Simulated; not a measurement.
The numbers below are computed, except where a source is named.
Bi III, configuration [Hg] 6p1. Code: a radial shooting solver on a logarithmic mesh with Libxc functionals. Model: Dirac Kohn-Sham, PBE, spin-unpolarised, spherical densities, point nucleus; open shells fill j = l - 1/2 first.

Radial electron density D(r) = 4 pi r^2 rho(r):

```
   r/bohr * D(r) (the largest magnitude, 156, reaches the edge; | marks zero)
 0.001342 |      *
 0.001848 |          *
 0.002545 |               *
 0.003532 |                      *
 0.004865 |                              *
 0.006699 |                                      *
 0.009226 |                                          *
   0.0127 |                                          *
   0.0175 |                                      *
  0.02409 |                                      *
  0.03318 |                                              *
  0.04569 |                                                      *
  0.06293 |                                                  *
  0.08666 |                                           *
   0.1203 |                                                  *
   0.1657 |                                              *
   0.2281 |                              *
   0.3142 |                                 *
   0.4327 |                            *
   0.5958 |             *
   0.8206 |        *
     1.13 |     *
    1.556 |  *
    2.143 |*
    2.975 *
    4.097 *
    5.642 *
```

D(r) has 4 maxima, at r = 0.0106, 0.0487, 0.135, 0.346 bohr, and minima at 0.0209, 0.0867, 0.245 bohr, inside which lie 2.03, 11.04, 30.05 electrons.

Cost: the run behind this needed 0.19 s of wall time on one thread (processor not recorded).
